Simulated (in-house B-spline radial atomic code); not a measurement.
**Am: [Rn] 5f7 7s2**

Method: Dirac-Kohn-Sham BP86, spherical fractional occupations, Fermi nucleus of rms radius 5.9048 fm. Calculated with a B-spline radial code for spherical atoms.

Screening seen three ways: the hydrogenic charge with the same mean radius, Z_r = [3n² - l(l+1)]/(2<r>), the one with the same energy, Z_e = n√(-2ε), and Slater's rules. Values are occupation-weighted means over j. An effective charge above Z reflects the relativistic contraction of the inner shells.

```json
{"shell": "1s", "electrons": "2", "ε (eV)": "-125090", "<r> (bohr)": "0.01302", "Z_r": "115.22", "Z_e": "95.88", "Slater": "94.70"}
{"shell": "2s", "electrons": "2", "ε (eV)": "-23651", "<r> (bohr)": "0.05379", "Z_r": "111.54", "Z_e": "83.39", "Slater": "90.85"}
{"shell": "2p", "electrons": "6", "ε (eV)": "-19864", "<r> (bohr)": "0.05042", "Z_r": "99.16", "Z_e": "76.42", "Slater": "90.85"}
{"shell": "3s", "electrons": "2", "ε (eV)": "-6031.1", "<r> (bohr)": "0.1402", "Z_r": "96.27", "Z_e": "63.16", "Slater": "83.75"}
{"shell": "3p", "electrons": "6", "ε (eV)": "-4968.2", "<r> (bohr)": "0.1441", "Z_r": "86.73", "Z_e": "57.33", "Slater": "83.75"}
{"shell": "3d", "electrons": "10", "ε (eV)": "-3909.7", "<r> (bohr)": "0.1329", "Z_r": "79.02", "Z_e": "50.85", "Slater": "73.85"}
{"shell": "4s", "electrons": "2", "ε (eV)": "-1564.3", "<r> (bohr)": "0.3039", "Z_r": "78.98", "Z_e": "42.89", "Slater": "67.25"}
{"shell": "4p", "electrons": "6", "ε (eV)": "-1211.6", "<r> (bohr)": "0.3263", "Z_r": "70.48", "Z_e": "37.75", "Slater": "67.25"}
{"shell": "4d", "electrons": "10", "ε (eV)": "-820.31", "<r> (bohr)": "0.3407", "Z_r": "61.63", "Z_e": "31.06", "Slater": "55.85"}
{"shell": "4f", "electrons": "14", "ε (eV)": "-438.63", "<r> (bohr)": "0.3344", "Z_r": "53.83", "Z_e": "22.71", "Slater": "44.45"}
{"shell": "5s", "electrons": "2", "ε (eV)": "-350.9", "<r> (bohr)": "0.627", "Z_r": "59.81", "Z_e": "25.39", "Slater": "37.35"}
{"shell": "5p", "electrons": "6", "ε (eV)": "-238.37", "<r> (bohr)": "0.7025", "Z_r": "51.96", "Z_e": "20.93", "Slater": "37.35"}
{"shell": "5d", "electrons": "10", "ε (eV)": "-110.79", "<r> (bohr)": "0.8258", "Z_r": "41.78", "Z_e": "14.27", "Slater": "23.85"}
{"shell": "6s", "electrons": "2", "ε (eV)": "-50.557", "<r> (bohr)": "1.39", "Z_r": "38.86", "Z_e": "11.57", "Slater": "11.30"}
{"shell": "6p", "electrons": "6", "ε (eV)": "-24.039", "<r> (bohr)": "1.737", "Z_r": "30.52", "Z_e": "7.98", "Slater": "11.30"}
{"shell": "7s", "electrons": "2", "ε (eV)": "-4.0495", "<r> (bohr)": "4.055", "Z_r": "18.13", "Z_e": "3.82", "Slater": "2.85"}
{"shell": "5f", "electrons": "7", "ε (eV)": "-2.5714", "<r> (bohr)": "1.378", "Z_r": "22.85", "Z_e": "2.17", "Slater": "14.90"}
```

The least bound orbital is 5f7/2 at -2.077 eV, while the most diffuse is 7s1/2 (<r> = 4.055 bohr against 1.407 bohr): energy order and size order differ.

Spin-orbit splittings of the orbital energies (j = l + 1/2 above j = l - 1/2 when positive): 2p 4496 eV, 3p 1044 eV, 3d 208.1 eV, 4p 276.7 eV, 4d 50.35 eV, 4f 13.48 eV, 5p 68.05 eV, 5d 10.13 eV, 6p 10.58 eV, 5f 1.152 eV.

For the 1s electron the small component carries 13.7 % of the norm, the zero-frequency Breit interaction raises the level by 572.5 eV, self-energy by 399.8 eV, and vacuum polarisation lowers it by 104.5 eV.

Run time: the calculation behind this took 3.6 s of wall time on one thread (processor not recorded).
